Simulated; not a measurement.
All-electron atom: Hs8+ in [Rn] 5f14 (the NIST ground configuration).

Calculated with a radial shooting solver on a logarithmic mesh with Libxc functionals: non-relativistic Kohn-Sham, TPSS, spin-polarised, spherical densities, point nucleus; meta-GGA in the generalised Kohn-Sham scheme; relativity is left out, which matters for an element this heavy.

Energy parts (eV):
total: -1021633.77
kinetic: 1021466.58
electron-nucleus: -2412333.70
Hartree: 384522.53
exchange-correlation: -15289.17

Orbitals (lengths in bohr, moments of r in powers of bohr; r(max) is where P^2 peaks; r(90%) holds 90 % of the orbital's charge):
orbital  occ.  eigenvalue (eV)   <1/r>  r(90%)    r(max)
1s          2        -140319.2   107.5  0.0248  0.009291
2s          2        -25227.96   25.65  0.0890   0.05004
2p          6        -24536.26   25.70  0.0788   0.03866
3s          2        -6784.948   10.25   0.208    0.1339
3p          6        -6435.260   10.22   0.201    0.1251
3d         10        -5783.967   10.19   0.179   0.09686
4s          2        -1945.319   4.796   0.421    0.2859
4p          6        -1774.625   4.727   0.421    0.2815
4d         10        -1454.829   4.599   0.419    0.2675
4f         14        -1005.486   4.413   0.401    0.2204
5s          2        -535.1093   2.335   0.823    0.5645
5p          6        -461.9855   2.252   0.851    0.5744
5d         10        -330.0550   2.071   0.923    0.5961
5f         14        -164.4199   1.714    1.14    0.6465
6s          2        -163.8541   1.064    1.70     1.150
6p          6        -139.5733  0.9872    1.83     1.219

The highest occupied level is 6p at -139.57 eV. Virial ratio -V/T = 2.00016.

Cost: the calculation behind this took 0.27 s of wall time on one thread (processor not recorded).
